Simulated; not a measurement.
Reactions of F$_{2}$H$_{4}$O$_{2}$Si$_{2}$ (`O[SiH](O)[SiH](F)F`).

Gas-phase electronic energies from the program, PBE0-D4/def2-TZVP geometries. CCSD(T)/CBS is the MP2 limit (def2-TZVPP, def2-QZVPP) plus CCSD(T) − MP2 in def2-TZVPP, frozen cores. This one scheme is used for every species. DFT in def2-TZVPP. For Ge, Se outer-core shells are correlated without core-valence functions, which leaves a few kJ/mol of doubt a bond. Scalar relativity is left out up to krypton. Each species was taken in one conformer, which may not be the lowest.

| reaction | CCSD(T)/CBS(def2) (kJ/mol) |
| --- | --- |
| `O[SiH](O)[SiH](F)F` + `CF` → `O[SiH](O)CF` + `F[SiH2]F` | -13 |
| `O[SiH](O)[SiH](F)F` + `O[SiH](O)S` → `O[SiH](O)S[SiH](O)O` + `F[SiH2]F` | -115 |
| `O[SiH](O)[SiH](F)F` + `C=N` → `C=N[SiH](F)F` + `O[SiH2]O` | -85 |
| `O[SiH](O)[SiH](F)F` + CH₃OH → `CO[SiH](O)O` + `F[SiH2]F` | -151 |
| `O[SiH](O)[SiH](F)F` + `[OH][GeH3]` → `O[SiH](O)[O][GeH3]` + `F[SiH2]F` | ? |
| `O[SiH](O)[SiH](F)F` + `O[SiH2]O` → `O[SiH2]O[SiH](O)O` + `F[SiH2]F` | -171 |
| `O[SiH](O)[SiH](F)F` + H₂Se → `F[SiH](F)[SeH]` + `O[SiH2]O` | -92 |
| `O[SiH](O)[SiH](F)F` + `CC(=O)O` → `CC(=O)O[SiH](F)F` + `O[SiH2]O` | ? |
| `O[SiH](O)[SiH](F)F` + `S[SiH2]Cl` → `O[SiH](O)S[SiH2]Cl` + `F[SiH2]F` | ? |
| `O[SiH](O)[SiH](F)F` + `[SiH3]S` → `F[SiH](F)S[SiH3]` + `O[SiH2]O` | -100 |

Question: Fill in the missing values. (Best estimate.)

Answer: Computed: `O[SiH](O)[SiH](F)F` + `[OH][GeH3]` → `O[SiH](O)[O][GeH3]` + `F[SiH2]F`: -168.8 kJ/mol; `O[SiH](O)[SiH](F)F` + `CC(=O)O` → `CC(=O)O[SiH](F)F` + `O[SiH2]O`: -133.0 kJ/mol; `O[SiH](O)[SiH](F)F` + `S[SiH2]Cl` → `O[SiH](O)S[SiH2]Cl` + `F[SiH2]F`: -105.6 kJ/mol.

Largest T1 diagnostic: 0.015, for `CC(=O)O`.

Wall-clock times of runs on species here (3 to 13 atoms): PBE0-D4/def2-TZVPP single point (22 runs), 0.4 to 16 s each on 2 to 4 threads, plus one NVIDIA H100 GPU for 3 of the runs; PBE0-D4/def2-TZVP vibrational analysis (16 runs), 4.1 s to 2.6 min each on 2 to 4 threads, plus one NVIDIA H100 GPU for 2 of the runs. They ran on various AMD EPYC, Arm Neoverse and Intel Xeon processors (where recorded). Some hosts and some GPUs were shared, so the times are rough. The program was a development build.
